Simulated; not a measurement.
All-electron atom: Pu3+ in [Hg] 5f5 6p5.5 6d0.5 (fractional occupations, a model configuration). All-electron calculation, scalar-relativistic Kohn-Sham, LDA (Slater exchange, Perdew-Wang correlation), spin-unpolarised, spherical densities, finite nucleus; Fermi nuclear charge, rms radius 5.8948 fm. Program: a radial shooting solver on a logarithmic mesh with Libxc functionals. Some entries of the table are withheld. Estimate them.

orbital,occ.,eigenvalue (eV),<r^2> (bohr^2)
1s,2,-122114.4,(1)
2s,2,-23048.18,(2)
2p,6,-19030.53,0.003318
3s,2,-5880.708,0.02353
3p,6,-4770.729,0.02541
3d,10,-3834.243,0.02119
4s,2,(3),0.1081
4p,6,-1174.348,0.1268
4d,10,(4),0.1380
4f,14,-446.2784,0.1354
5s,2,-366.0918,(5)
5p,6,-252.2004,0.5820
5d,10,-135.0341,0.8034
6s,2,-76.6950,2.171
6p,5.5,-48.9119,3.252
5f,5,-29.7598,1.981
6d,0.5,-23.6242,(6)

Answer. 
(1) 1s <r^2> (bohr^2): 0.0002467
(2) 2s <r^2> (bohr^2): 0.003674
(3) 4s eigenvalue (eV): -1536.916
(4) 4d eigenvalue (eV): -819.0760
(5) 5s <r^2> (bohr^2): 0.4562
(6) 6d <r^2> (bohr^2): 6.690

Time and hardware: the run behind this took 0.19 s of wall time on one thread (processor not recorded).
